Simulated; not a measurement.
C3H9O3Si, charge +1, singlet, geometry from GFN2-xTB (a state made from the parent by changing its charge). Base run: the program with HF/STO-3G.

Input for the program:
Input:
```yaml
crystal:
  periodic: [false, false, false]
  atoms:
    - {symbol: C, position_ang: [-0.74134480, 2.70764954, -0.13138883]}
    - {symbol: O, position_ang: [0.08288275, 1.55676876, 0.03888895]}
    - {symbol: Si, position_ang: [-0.00018666, -0.00012972, -0.00036092]}
    - {symbol: O, position_ang: [1.27315413, -0.85519734, 0.28185957]}
    - {symbol: C, position_ang: [2.65468481, -0.70194695, 0.59916505]}
    - {symbol: O, position_ang: [-1.35521901, -0.70150624, -0.32290310]}
    - {symbol: C, position_ang: [-1.91367944, -2.00557167, -0.46569038]}
    - {symbol: H, position_ang: [-1.76008710, 2.43681533, -0.39725625]}
    - {symbol: H, position_ang: [-0.73429349, 3.26119541, 0.80686588]}
    - {symbol: H, position_ang: [-0.29799489, 3.31539997, -0.91936458]}
    - {symbol: H, position_ang: [2.92959563, 0.34476500, 0.70301109]}
    - {symbol: H, position_ang: [2.83785412, -1.23143511, 1.53348060]}
    - {symbol: H, position_ang: [3.23107694, -1.16218244, -0.20258873]}
    - {symbol: H, position_ang: [-2.69702564, -2.11386226, 0.28364450]}
    - {symbol: H, position_ang: [-2.34819599, -2.06926013, -1.46268203]}
    - {symbol: H, position_ang: [-1.16282244, -2.78092662, -0.33533620]}
basis:
  gaussian:
    orbitals: STO-3G
hamiltonian:
  xc: hf
total_charge: 1
```

Each row names what was changed in the base input (with any setting that the change needs).

```
change                                                           ΔE vs base (kcal/mol)  <S^2>
---------------------------------------------------------------  ---------------------  -----
base                                                                             0.000  0.000
charge = 3; multiplicity = 1                                                     842.3  0.000
charge = 1; multiplicity = 5                                                     238.9  6.014
charge = 2; multiplicity = 4; reference = restricted open-shell                  387.5  3.750
charge = 2; multiplicity = 4                                                     378.9  4.008
charge = 2; multiplicity = 2                                                     294.8  0.772
charge = 0; multiplicity = 2                                                      8.24  0.761
charge = 1; multiplicity = 3                                                     143.9  2.019
charge = 1; multiplicity = 5; reference = restricted open-shell                  242.7  6.000
charge = 0; multiplicity = 2; reference = restricted open-shell                   9.65  0.750
reference = unrestricted                                                         0.000  0.000
```

All states are at the same geometry, so the differences are vertical. Another spin state of an ion may lie lower. Anions depend strongly on diffuse functions, and one that lies above the neutral species isn't bound at this level. A row whose <S^2> is well above S(S+1) is a mixture of spin states.
